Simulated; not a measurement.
The numbers below are computed, except where a source is named.
Species: the holmium ion Ho31+. Configuration: [Kr] (the NIST ground configuration).

Code: a radial shooting solver on a logarithmic mesh with Libxc functionals. Model: Dirac Kohn-Sham, HCTH/407, spin-unpolarised, spherical densities, point nucleus.

Energy parts (hartree):
total: -12131.0172
kinetic: 13402.4056
electron-nucleus: -28316.9922
Hartree: 3015.7375
exchange-correlation: -232.1681

Orbitals (lengths in bohr, moments of r in powers of bohr; <r^-3> diverges for s and p1/2; r(90%) holds 90 % of the orbital's charge):
orbital,occ.,eigenvalue (hartree),r(90%),<1/r>,<r^-3>,<r^2>
1s1/2,2,-2080.125,0.0376,76.04,-,0.0005885
2s1/2,2,-384.2572,0.136,18.27,-,0.009096
2p1/2,2,-367.9845,0.120,18.24,-,0.006570
2p3/2,4,-336.4690,0.130,15.90,11600,0.007786
3s1/2,2,-118.0629,0.333,6.756,-,0.05896
3p1/2,2,-111.0258,0.325,6.674,-,0.05445
3p3/2,4,-104.2656,0.342,6.079,2585,0.06091
3d3/2,4,-92.37286,0.313,5.962,440.7,0.04764
3d5/2,6,-90.87882,0.318,5.816,387.2,0.04940
4s1/2,2,-52.10398,0.663,3.155,-,0.2468
4p1/2,2,-49.16740,0.669,3.085,-,0.2476
4p3/2,4,-47.15106,0.695,2.893,785.8,0.2684

The highest occupied level is 4p3/2 at -1283.0 eV. Summed over all electrons, <r^2> = 3.084 bohr^2, which gives a Langevin (diamagnetic) susceptibility term of -2.44 x 10^-6 cm^3/mol. For comparison, the ionisation energy in NIST's Atomic Spectra Database is 1300 eV (theoretical). In exact Kohn-Sham theory the highest level is minus the ionisation energy, but local and semilocal functionals leave it too shallow, through self-interaction and a potential that decays too fast; potentials with the right tail come closer. The density falls to 0.001 e/bohr^3 at r = 1.20 bohr.

The calculation behind this took 0.13 s (wall time) on one thread (processor not recorded).
